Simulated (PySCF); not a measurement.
A search over the determinants of AtBr⁺

Unrestricted PBE0; basis At def2-SVP with ECP60, Br def2-SVP; scalar-relativistic core potentials; PySCF 2.14. Outer shells of the fragments: At+ 5d10 6s2 6p4; Br 3d10 4s2 4p5.

Followed along the bond (rough minima from three points):

```tsv
2Ms+1	unpaired	⟨S²⟩ at the start	R at minimum (Å)	Te (eV)
2	π ↑	0.75	2.51	0.00
4	σ ↑, π ↑↑	3.76	none in the scan	≤ 1.15
2	σ ↓, π ↑↑	1.76	none in the scan	≤ 1.62
```

Solutions found at the starting distance of 2.640 Å, counted from the lowest of them; the search is not exhaustive and high or unbound solutions are not listed, so other states can lie among these:

```tsv
2Ms+1	unpaired	term	E (eV)	⟨S²⟩	⟨Lz²⟩	μ (D)
2	π ↑	²Π	0.00	0.75	1.00	-0.67
4	σ ↑, π ↑↑	⁴Σ⁻	1.14	3.76	0.00	-0.41
2	σ ↓, π ↑↑	mixed	1.61	1.76	0.00	-0.34
2	σ ↑, π ↑↓	mixed	1.62	1.76	2.01	-0.25
2	σ ↑	mixed	2.35	0.75	2.00	-0.06
4	σ ↑, π ↑↑	mixed	2.39	3.75	2.01	1.42
4	σ ↑↑, π ↑	⁴Π	3.92	3.75	1.00	0.22
2	π ↑	²Π	4.65	0.75	1.03	0.22
```

A term symbol is given only where ⟨S²⟩ and ⟨Lz²⟩ are close to those of a pure state; real π, δ and φ orbitals otherwise mix terms. A positive dipole points towards Br; it is taken about the centre of mass and depends on that origin.

These are scalar-relativistic numbers at best; spin–orbit coupling would shift them, the dissociation energy most. Counting both spins, an empty level lies below a filled one in some of these solutions, because spin and occupation are held.

Timing: the PySCF run behind this (2 atoms in its input) needed 14 s on one thread of Arm Neoverse V1. The host was shared with other jobs, which can slow a run.
